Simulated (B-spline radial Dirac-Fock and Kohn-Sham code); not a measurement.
# Auger decay of the M4 hole in Fm³⁺

System: Fm³⁺ in the configuration [Rn] 5f11, inside a Watson sphere of charge -3 and radius 2.4 Å (a model of the Madelung potential; inside it an electron's potential energy is raised by 18.0 eV).

The run's input, task.json:

```json
{"items": [{
  "Z": 100,
  "q": 3,
  "cfg": [[1, 0, 2], [2, 0, 2], [2, 1, 6], [3, 0, 2], [3, 1, 6], [3, 2, 10], [4, 0, 2], [4, 1, 6], [4, 2, 10], [4, 3, 14], [5, 0, 2], [5, 1, 6], [5, 2, 10], [5, 3, 11], [6, 0, 2], [6, 1, 6]],
  "A": 257,
  "rrms": 5.8852,
  "watson": [-3, 2.4],
  "do": ["binding", "quiet", "decay"],
  "holes": ["K", "L1", "L2", "L3", "M1", "M2", "M3", "M4", "M5", "N1", "N2", "N3", "N4", "N5", "N6", "N7"]
}]}
```

Run with: `python xray_run.py task.json out`

Level of theory: one-electron (LDA, Dirac) transition rates at Dirac-Fock energies; a radial atomic solver. Kinetic energies are configuration averages from the vacuum level; the two-hole energies are estimated from single-hole states.

```
transition  kinetic energy (eV)  width (meV)  share (%)
   M4-M5O4                63.19          206        4.6
   M4-M5O6                218.0          189        4.2
   M4-N1N4               1663.9          119        2.6
   M4-N2N4               1868.0          107        2.4
   M4-N1N6                    –         78.9        1.7
   M4-N3N4               2239.6          197        4.4
   M4-N2N6                    –         67.5        1.5
   M4-N2N7                    –         40.6        0.9
   M4-N4N4               2551.8          187        4.1
   M4-N4N5               2618.2          361        8.0
   M4-N4N6                    –          235        5.2
   M4-N4N7                    –          273        6.1
   M4-N5N6                    –          287        6.4
   M4-N4O3               3361.1         48.9        1.1
   M4-N4O4               3487.5         65.7        1.5
   M4-N4O5               3501.7         74.7        1.7
   M4-N6N6                    –          285        6.3
   M4-N6N7                    –          810       17.9
   M4-N5O4               3553.4         49.9        1.1
   M4-N6O4                    –         36.1        0.8
   M4-N6O5                    –         55.9        1.2
   M4-N6O6                    –         46.7        1.0
   M4-N6O7                    –         71.4        1.6
   M4-N7O6                    –         56.9        1.3
```

A dash stands for an energy that rests on an unreliable hole state.

The listed channels hold 88 % of the non-radiative rate. Summed by principal shells, of 4.51 eV in all: MNN 70.1 %, MNO 17.9 %, MMO 9.9 %, MOO 1.2 %, MNP 0.6 %, MMP 0.2 %.

Values without a named source are computed, but for edge energies of neutral atoms, which are taken from tables.
